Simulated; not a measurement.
Values are calculated unless marked as measured or tabulated.
Ac LXXXII, configuration [He] 2s2 2p4. Code: a radial shooting solver on a logarithmic mesh with Libxc functionals. Model: Dirac Kohn-Sham, LDA (Slater exchange, Perdew-Wang correlation), spin-unpolarised, spherical densities, point nucleus; open shells fill j = l - 1/2 first.

Radial electron density D(r) = 4 pi r^2 rho(r):

r (bohr),D(r) (e/bohr)
0.001463,30.71
0.001637,35.30
0.001816,40.03
0.002015,45.25
0.002254,51.40
0.002501,57.60
0.002775,64.23
0.003079,71.25
0.003444,79.13
0.003821,86.64
0.00424,94.17
0.004705,101.5
0.005263,109.0
0.005839,115.3
0.006479,120.6
0.00719,124.7
0.008042,127.5
0.008923,128.3
0.009901,127.4
0.01107,124.3
0.01229,119.8
0.01363,114.1
0.01513,107.6
0.01692,100.7
0.01878,94.97
0.02083,90.79
0.02312,88.70
0.02586,89.06
0.02869,91.66
0.03184,95.77
0.03561,100.6
0.03951,104.0
0.04384,104.9
0.04865,102.1
0.05441,94.47
0.06038,83.30
0.067,69.27
0.07434,53.97
0.08315,38.04
0.09226,25.30
0.1024,15.40
0.1136,8.509
0.1271,3.982
0.141,1.739
0.1564,0.6665
0.175,0.2017
0.1942,0.05631
0.2154,0.01317
0.239,0.002535
0.2674,0.0003378

D(r) has 2 maxima, at r = 0.00892, 0.0428 bohr, and minima at 0.0241 bohr, inside which lie 2.34 electrons.

Cost: the calculation behind this took 0.04 s (wall time) on one thread (processor not recorded).
